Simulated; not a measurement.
The thorium ion Th2+, 88 electrons, occupied as [Hg] 5f1 6p5.75 6d1 7p0.25 (fractional occupations, a model configuration). All-electron calculation, scalar-relativistic Kohn-Sham, Wu-Cohen GGA, spin-unpolarised, spherical densities, finite nucleus; Fermi nuclear charge, rms radius 5.7848 fm. Program: a radial shooting solver on a logarithmic mesh with Libxc functionals.

Unscreened Slater integrals over Kohn-Sham orbitals (cm^-1). Empty in this configuration: 7s.

\begin{tabular}{lr}
integral & value \\ \hline
F0(7p,7p) & 42696 \\
F2(7p,7p) & 23569 \\
F0(7p,6d) & 50117 \\
F2(7p,6d) & 20421 \\
G1(7p,6d) & 11711 \\
G3(7p,6d) & 9142.7 \\
F0(7p,5f) & 54027 \\
F2(7p,5f) & 12512 \\
G2(7p,5f) & 3678.0 \\
G4(7p,5f) & 3305.7 \\
F0(7p,6p) & 53162 \\
F2(7p,6p) & 14458 \\
G0(7p,6p) & 2612.5 \\
G2(7p,6p) & 3695.4 \\
F0(7p,7s) & 47193 \\
G1(7p,7s) & 26825 \\
F0(6d,6d) & 70715 \\
F2(6d,6d) & 37952 \\
F4(6d,6d) & 25449 \\
F0(6d,5f) & 84098 \\
F2(6d,5f) & 32128 \\
F4(6d,5f) & 18374 \\
G1(6d,5f) & 23793 \\
G3(6d,5f) & 16949 \\
G5(6d,5f) & 12536 \\
F0(6d,6p) & 81994 \\
F2(6d,6p) & 39025 \\
G1(6d,6p) & 41725 \\
G3(6d,6p) & 26346 \\
F0(6d,7s) & 60357 \\
G2(6d,7s) & 22332 \\
F0(5f,5f) & 124050 \\
F2(5f,5f) & 60234 \\
F4(5f,5f) & 38650 \\
F6(5f,5f) & 28111 \\
F0(5f,6p) & 111350 \\
F2(5f,6p) & 53093 \\
G2(5f,6p) & 40803 \\
G4(5f,6p) & 29187 \\
F0(5f,7s) & 67265 \\
G3(5f,7s) & 6617.8 \\
F0(6p,6p) & 104660 \\
F2(6p,6p) & 57385 \\
F0(6p,7s) & 65900 \\
G1(6p,7s) & 7319.5 \\
F0(7s,7s) & 54681 \\
\end{tabular}

Derived for the open shells (J is the average intra-shell exchange parameter used in DFT+U). 5f: F4/F2 = 0.642, F6/F2 = 0.467, J = (286 F2 + 195 F4 + 250 F6)/6435 = 4940 cm^-1. 6p: J = F2/5 = 11480 cm^-1. 6d: Racah B = F2/49 - 5 F4/441 = 486.0 cm^-1, C = 35 F4/441 = 2020 cm^-1, C/B = 4.16, F4/F2 = 0.671, J = (F2 + F4)/14 = 4529 cm^-1. 7p: J = F2/5 = 4714 cm^-1.

Cost: the calculation behind this took 0.25 s on one thread (processor not recorded).
